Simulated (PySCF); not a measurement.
Computed with PBE0-D3(BJ)/def2-TZVP (PySCF 2.14.0). All species are isolated molecules in the gas phase. One relaxed conformer stands for a flexible species; it need not be the lowest. 

Reference species (SMILES): `C=CCN` (neutral, multiplicity 1).

* **HOMO–LUMO gap**: 7.44 eV
* **HOMO**: -7.05 eV

Changed species: `N=C(C)C`.

Predict the effect on the HOMO–LUMO gap and HOMO.

the HOMO–LUMO gap goes up by 0.20 eV, to 7.64 eV; the HOMO falls by 0.34 eV, to -7.39 eV.
